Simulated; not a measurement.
Effect of the nuclear size on the californium ion Cf2+, [Rn] 5f10. Calculated with a radial shooting solver on a logarithmic mesh with Libxc functionals: Dirac Kohn-Sham, PBE, spin-unpolarised, spherical densities, finite nucleus; open shells are shared between the two j in proportion to 2j + 1; Fermi nuclear charge, rms radius 5.84 fm. The rms radius is varied about that value; shifts are against it.

| rms radius (fm) | total energy shift (eV) | density at nucleus (e/bohr^3) | 1s1/2 shift (meV) | 2s1/2 shift (meV) | 5p1/2 shift (meV) | 6s1/2 shift (meV) | 6p1/2 shift (meV) | 5f7/2 shift (meV) | 7s1/2 (empty) shift (meV) |
|---|---|---|---|---|---|---|---|---|---|
| 4.7917 | -219 | 1.171e+07 | -83000 | -15000 | -23.0 | -53.1 | -3.88 | 3.18 | -7.22 |
| 5.4754 | -78.3 | 1.073e+07 | -29700 | -5350 | -8.26 | -19.0 | -1.39 | 1.14 | -2.58 |
| 5.8435 | 0 | 1.028e+07 | 0.000 | 0.000 | 0.000 | 0.000 | 0.000 | 0.000 | 0.000 |
| 6.235 | 85.2 | 9.846e+06 | 32300 | 5820 | 9.02 | 20.6 | 1.52 | -1.24 | 2.81 |
| 6.6265 | 172 | 9.458e+06 | 65300 | 11800 | 18.3 | 41.7 | 3.08 | -2.50 | 5.67 |

Slopes of the eigenvalues against <r^2> in GHz/fm^2, as finite differences over the two radii next to the reference (eigenvalue slopes, not the field-shift constants of lines): 1s1/2 1690000, 2s1/2 304000, 5p1/2 470, 6s1/2 1080, 6p1/2 79.2, 5f7/2 -64.6, 7s1/2 (empty) 146.

Run times: 5 timed runs behind this needed 0.19 s of wall time each, on one thread (processor not recorded).
